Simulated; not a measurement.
Question: Numerical settings for the bohrium ion Bh2+, [Rn] 5f14 6d4 7s1. Calculated with a radial shooting solver on a logarithmic mesh with Libxc functionals: Dirac Kohn-Sham, LDA (Slater exchange, Perdew-Wang correlation), spin-unpolarised, spherical densities, finite nucleus; open shells fill j = l - 1/2 first; Fermi nuclear charge, rms radius 5.97 fm (estimated from 0.836 A^(1/3) + 0.57 fm). The defaults (mesh step 0.008 in ln r, mesh end at 40 bohr or more with all orbitals vanishing there, Anderson mixing 0.5 over 9 steps, residual threshold near 1e-9 with the energy settled to 1e-9 hartree or 1e-11 of itself, here a cap of 100 iterations) give E = -41771.788 hartree and 6d3/2 at -22.557 eV in 15 iterations. Run on one thread of a shared host, so times are rough (Arm Neoverse N1): 0.28 s of CPU time, 0.28 s wall, 15 iterations on 2338 mesh points. One setting is changed at a time: mesh step in ln r 0.05; mesh step in ln r 0.012; mesh step in ln r 0.003; mesh end (bohr) 400; mesh end (bohr) 1; residual threshold 0.01; residual threshold 1e-05; mixing 1.5; linear mixing, mixing 0.8; linear mixing, mixing 0.5; mixing history 3; iteration cap 2. Which runs fail to converge, and which converge to a wrong energy?

Answer: Not converged within the cap: linear mixing, mixing 0.8; iteration cap 2. Settled on a wrong energy, with an occupied level pushed above zero by the early mesh end: mesh end (bohr) 1 (+414 hartree). Apart from these: settings that end as converged yet miss the energy by more than 1 mhartree: mesh step in ln r 0.05 (+0.00103 hartree).
